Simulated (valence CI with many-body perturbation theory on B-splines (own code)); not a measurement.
At35+: input, log and results

Computed by relativistic CI+MBPT: four valence electrons over a frozen Dirac-Fock core [Kr] 4d10, radial functions for each j: 7 s, 7 p, 7 d, 7 f, 4 g, 2 h, with the one-electron correlation potential Σ1 (screened to all orders), the two-electron term Σ2, the three-electron term Σ3, Breit, model QED; selected single and double excitations, second order for the rest, scaled by the run's own slope (own B-spline code, finite nucleus).

Command, and the settings that its task file holds:

```sh
python run_cv.py task.json out
```

```
atom At  Z=85  mass_number=210  rms_radius_fm=5.5391
core [Kr] 4d10
valence 4f4
avg = 1
basis = M
beyond = 1
breit = 1
cap = 32000
capref = 2200
cscale = 1
de = 0.0
dress = 0
eps = 2e-08
extrap = 1
h = 0.27
hh = 1
l2 = 3
lcore = 6
maxit = 60
n2 = 5
natural = 1
nlev = 190
nno = [4, 4, 4, 5, 3, 2]
nroot = 40
nsp = [3, 3, 3, 2, 1, 0]
pt2 = 1
qed = 1
rpa = 1
s1 = 1
s2 = 1
s3 = 1
screen = 1
tol = 2e-05
whole = 1
```

(1) Roughly how long does this run take on one core of Intel(R) Xeon(R) Processor @ 2.30GHz, and how much memory?

Log. The first blocks belong to the next ion, which gives the ionisation energy. Fields: 2J, parity (1 odd), roots, reference size, generating configurations, candidates as configurations/state functions, variational space P, stored matrix elements, Davidson steps; e2 is the range of second-order energies in hartree. The first line gives the box (bohr), its intervals, the orbitals and the steps of their self-consistent field. Window is the range of levels sought, series limit the energy at which the first omitted orbital would enter, core excitation an estimate of the first excitation out of the core, left out the lowest levels not solved, and shifts from estimates the range by which levels moved from their first estimate, all in cm⁻¹.

```
rmax 4.1 intervals 58 orbitals 61 references ['4f4', '4f3 5s', '4f3 5p', '4f3 5d', '4f2 5s2'] scf 4 t 1.3
2J=9 par=1 roots 2 ref 39 generators 4 cand 1808/6103 P 811/2724 nnz 2.4e+06 it 4
2J=9 par=1 roots 2 ref 39 generators 6 cand 1857/6045 P 1254/4260 nnz 5e+06 it 4
   second order: generators 9 cand 3055/9900 e2 -0.00002 -0.00000
2J=3 par=1 roots 2 ref 33 generators 4 cand 1794/4745 P 976/2615 nnz 2e+06 it 4
2J=3 par=1 roots 2 ref 33 generators 6 cand 1706/4413 P 1370/3704 nnz 3.7e+06 it 4
   second order: generators 8 cand 2939/7517 e2 -0.00001 -0.00001
2J=11 par=1 roots 2 ref 31 generators 3 cand 1648/5083 P 844/2807 nnz 2.3e+06 it 5
2J=11 par=1 roots 2 ref 31 generators 5 cand 2356/6974 P 1219/4004 nnz 4.4e+06 it 5
   second order: generators 7 cand 2646/7654 e2 -0.00001 -0.00000
reference levels 1472, estimated 431, window 2540574 1/cm; series limit 7050362, core excitation 2147602
2J=8 par=0 roots 24 ref 137 generators 10 cand 6017/63477 P 459/6394 nnz 7.9e+06 it 8
2J=8 par=0 roots 24 ref 137 generators 13 cand 7606/80353 P 2614/29365 nnz 1.4e+08 it 9
   second order: generators 20 cand 11193/146580 e2 -0.00044 -0.00004
2J=4 par=0 roots 22 ref 116 generators 11 cand 5969/51774 P 593/6385 nnz 7.2e+06 it 7
2J=4 par=0 roots 22 ref 116 generators 12 cand 5749/49145 P 3586/30856 nnz 1.4e+08 it 10
   second order: generators 22 cand 13222/140053 e2 -0.00009 -0.00001
2J=10 par=0 roots 18 ref 120 generators 9 cand 5957/58620 P 469/6396 nnz 8.3e+06 it 7
2J=10 par=0 roots 18 ref 120 generators 11 cand 7447/72619 P 2683/28428 nnz 1.3e+08 it 7
   second order: generators 18 cand 10886/126040 e2 -0.00033 -0.00003
2J=12 par=0 roots 16 ref 100 generators 8 cand 5737/49153 P 502/6378 nnz 8.8e+06 it 8
2J=12 par=0 roots 16 ref 100 generators 10 cand 5492/45594 P 2953/27337 nnz 1.3e+08 it 8
   second order: generators 16 cand 7862/83857 e2 -0.00017 -0.00001
2J=2 par=0 roots 10 ref 72 generators 9 cand 5832/34326 P 949/6399 nnz 7.4e+06 it 5
2J=2 par=0 roots 10 ref 72 generators 10 cand 5271/30494 P 3608/20928 nnz 6.2e+07 it 7
   second order: generators 17 cand 9978/73373 e2 -0.00005 -0.00001
2J=14 par=0 roots 10 ref 70 generators 7 cand 5184/36837 P 624/6399 nnz 8.3e+06 it 5
2J=14 par=0 roots 10 ref 70 generators 8 cand 4832/33007 P 3115/24235 nnz 9.9e+07 it 7
   second order: generators 14 cand 10272/98829 e2 -0.00005 -0.00001
2J=6 par=0 roots 18 ref 126 generators 9 cand 6010/61727 P 488/6399 nnz 7.7e+06 it 7
...
2J=16 par=1 roots 4 ref 25 generators 4 cand 3419/21076 P 2439/14809 nnz 3.9e+07 it 5
   second order: generators 12 cand 10867/93280 e2 -0.00004 -0.00003
2J=0 par=1 roots 2 ref 22 generators 2 cand 2926/6110 P 1991/4324 nnz 3e+06 it 4
2J=0 par=1 roots 2 ref 22 generators 2 cand 2173/4305 P 2641/5901 nnz 5.4e+06 it 4
   second order: generators 10 cand 13034/36441 e2 -0.00003 -0.00003
2J=18 par=1 roots 1 ref 12 generators 1 cand 1608/8746 P 990/4744 nnz 4.4e+06 it 4
2J=18 par=1 roots 1 ref 12 generators 2 cand 2540/15107 P 1437/7407 nnz 1.1e+07 it 4
   second order: generators 4 cand 4894/31148 e2 -0.00003 -0.00003
left out: unestimated 3782783, estimated 2683027, shifts from estimates -19 to 161
operators 4.8
```

The Davidson iterations converged.

The last digits are not significant, and no measured levels were compared; by estimate large intervals hold to a few tenths of a per cent, small ones and those within an open d or f shell to about a per cent. Excitations out of the core, of the other parity, are not computed and may begin above about 213 eV (a cautious bound); beyond it only levels of the ground parity were kept, without lifetimes.

- Valence energy: -225.3395 hartree
- Ionisation energy: 1433.6 eV (NIST: 1450 ± 70 eV (theoretical))
- Reference configurations for the orbitals: 4f4, 4f3 5s, 4f3 5p, 4f3 5d, 4f2 5s2
- Radial orbitals: 61
- Box radius: 4.148 bohr
- Largest variational space: 31999
- Lowest levels: (4f5/2^4) J=4 0.0, (4f5/2^4) J=2 41965, (4f5/2^3 4f7/2) J=5 [a] 47000, (4f5/2^3 4f7/2) J=6 [a] 73793, (4f5/2^3 4f7/2) J=4 [a] 76174, (4f5/2^3 4f7/2) J=1 [a] 80012, (4f5/2^3 4f7/2) J=7 85906, (4f5/2^3 4f7/2) J=3 [a] 90749, (4f5/2^3 4f7/2) J=2 [a] 93528, (4f5/2^3 4f7/2) J=8 93691, (4f5/2^3 4f7/2) J=3 [b] 97700, (4f5/2^3 4f7/2) J=2 [b] 101770, (4f5/2^3 4f7/2) J=5 [b] 115760, (4f5/2^4) J=0 115860 cm⁻¹

Levels are named by their leading jj configuration (3d3/2^4 stands for four electrons in 3d with j = 3/2), which in mixed levels can hold well under half, so a name can repeat and another be missing. Letters in brackets count levels of one name in rising energy.

## Answers

(1) 3.6 min on 1 thread of Intel(R) Xeon(R) Processor @ 2.30GHz (shared host), peak memory 1.4 GiB.
